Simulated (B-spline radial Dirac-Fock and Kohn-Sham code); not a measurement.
# Levels of muonic ²⁵⁹No

Nucleus: ²⁵⁹No, uniformly charged sphere, rms radius 5.8989 fm (empirical formula).

Level of theory: the Dirac equation of a negative muon with reduced mass in the field of a spherical finite nucleus, with the Uehling potential to all orders; nuclear polarisation, deformation, hyperfine structure, self-energy, higher-order vacuum polarisation, relativistic recoil and electron screening are left out; an atomic code on a B-spline grid. For strongly deformed nuclei the low levels mix with nuclear rotations, which this model lacks.

| level | binding (keV) | point nucleus, no QED (keV) | vacuum polarisation (keV) | ⟨r⟩ (fm) |
| --- | --- | --- | --- | --- |
| 1s1/2 | 13960 | 35080 | 84.280 | 7.7 |
| 2s1/2 | 5134 | 9169 | 28.003 | 21.0 |
| 2p1/2 | 7197 | 9169 | 48.901 | 13.0 |
| 2p3/2 | 6913 | 7586 | 45.507 | 13.6 |
| 3s1/2 | 2591 | 3885 | 11.622 | 42.1 |
| 3p1/2 | 3239 | 3885 | 17.053 | 31.5 |
| 3p3/2 | 3169 | 3413 | 16.380 | 32.2 |
| 3d3/2 | 3408 | 3413 | 18.980 | 24.6 |
| 3d5/2 | 3311 | 3302 | 17.421 | 25.7 |
| 4d3/2 | 1908 | 1914 | 8.343 | 50.0 |
| 4d5/2 | 1869 | 1867 | 7.787 | 51.2 |
| 4f5/2 | 1874 | 1867 | 7.031 | 43.5 |
| 4f7/2 | 1851 | 1845 | 6.735 | 44.3 |
| 5f5/2 | 1198 | 1195 | 3.604 | 76.5 |
| 5f7/2 | 1187 | 1183 | 3.462 | 77.5 |
| 5g7/2 | 1186 | 1183 | 3.050 | 67.5 |
| 5g9/2 | 1180 | 1177 | 2.982 | 68.2 |
| 6g7/2 | 823.9 | 822.2 | 1.712 | 108.3 |
| 6g9/2 | 820.0 | 818.4 | 1.675 | 109.0 |
| 6h9/2 | 819.8 | 818.4 | 1.457 | 96.5 |
| 6h11/2 | 817.3 | 815.8 | 1.437 | 97.0 |

Question: By how much does the finite nuclear size lower the 1s binding energy?

Answer: By 21210 keV, 60.45 % of the point-nucleus value (point value plus vacuum polarisation less the binding energy). The 1s orbit has ⟨r⟩ = 7.7 fm.

Values without a named source are computed, but for edge energies of neutral atoms, which are taken from tables.
